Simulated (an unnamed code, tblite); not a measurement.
Removing and adding an electron: `CCCCCCCCCCCCCC`. The state is a singlet with charge 0. Geometry: PBE-D4/def2-SVP. The unnamed code, gas phase; energy differences of separate SCF runs; the oxidised species was run as a doublet alone; the reduced species was run as a doublet alone.

Cartesian coordinates in Å:
```
C 1.687 2.145 6.529
C 1.790 2.733 5.121
C 1.293 1.785 4.024
C 1.405 2.369 2.612
C 0.843 1.476 1.497
C 1.587 0.147 1.310
C 1.134 -0.670 0.093
C -0.317 -1.164 0.159
C -0.718 -2.115 -0.975
C -0.692 -1.495 -2.377
C -1.185 -2.449 -3.470
C -1.073 -1.901 -4.900
C -1.852 -0.606 -5.182
C -3.360 -0.711 -4.948
H 2.285 1.214 6.622
H 2.052 2.853 7.300
H 0.637 1.886 6.783
H 1.214 3.684 5.069
H 2.846 3.013 4.909
H 1.863 0.831 4.088
H 0.231 1.513 4.225
H 2.474 2.598 2.395
H 0.879 3.349 2.588
H 0.872 2.037 0.536
H -0.233 1.281 1.700
H 1.478 -0.478 2.224
H 2.675 0.359 1.218
H 1.804 -1.552 -0.019
H 1.284 -0.061 -0.826
H -0.473 -1.678 1.134
H -1.012 -0.295 0.163
H -1.742 -2.503 -0.776
H -0.053 -3.009 -0.959
H 0.340 -1.162 -2.627
H -1.312 -0.570 -2.371
H -2.239 -2.737 -3.255
H -0.606 -3.397 -3.407
H -1.416 -2.687 -5.610
H 0.001 -1.729 -5.135
H -1.438 0.221 -4.564
H -1.664 -0.307 -6.236
H -3.804 -1.536 -5.544
H -3.881 0.225 -5.235
H -3.604 -0.908 -3.883
```

The xTB rows come from tblite. Single mean-field runs in def2-TZVP are fitted with def2-universal-jkfit. HOMO above LUMO, or a gap near zero within one spin, warns that the state may not be the lowest or that an electron is smeared out.

(1) Estimate orbital energies and vertical ionisation energies and electron affinities at: GFN1-xTB; GFN2-xTB; PBE-D4/def2-TZVP; PBE0-D4/def2-TZVP; BHLYP-D4/def2-TZVP.

Results:

(1) 
```
             level  −HOMO (eV)  vertical IE (eV)  −LUMO (eV)  vertical EA (eV)  HOMO–LUMO gap (eV)  IE − EA (eV)                                                                                                               remarks
          GFN1-xTB       12.40             14.14        3.68              2.07                8.71         12.07                                                                                                                     –
          GFN2-xTB       11.10             12.78       -1.13             -3.00               12.23         15.77                                                                                                                     –
  PBE-D4/def2-TZVP        7.12              8.97       -0.26             -1.54                7.37         10.51  HOMO above zero (-1 doublet), gap within one spin near zero (+1 doublet), gap within one spin near zero (-1 doublet)
 PBE0-D4/def2-TZVP        8.44              9.77       -1.05             -1.99                9.49         11.76                                                                                          HOMO above zero (-1 doublet)
BHLYP-D4/def2-TZVP        9.72             10.45       -1.67             -2.30               11.39         12.76                                                                                          HOMO above zero (-1 doublet)
```

   A HOMO above zero means that the electron is unbound at that level or that self-interaction error raises the level; the energy of removing that electron tells which. Raw xTB energy differences between charge states are shifted by several eV; the methods need an empirical correction for them. Sets without diffuse functions give affinities that are too small. A negative affinity means that the extra electron isn't bound; its size then hangs on the basis.

Wall time of the runs with 44 atoms in the input: PBE-D4/def2-TZVP single point in the unnamed code (3 runs), 8.5 to 19 s each on one NVIDIA H100 GPU, with 2 threads; BHLYP-D4/def2-TZVP single point in the unnamed code (3 runs), 9 to 17 s each on one NVIDIA H100 GPU, with 2 threads; PBE0-D4/def2-TZVP single point in the unnamed code (3 runs), 6.5 to 15 s each on one NVIDIA H100 GPU, with 2 threads. They ran on 2 threads of AMD EPYC 7R13, plus one NVIDIA H100 GPU. The hosts and some GPUs were shared, so the times are rough. The unnamed code was a development build.
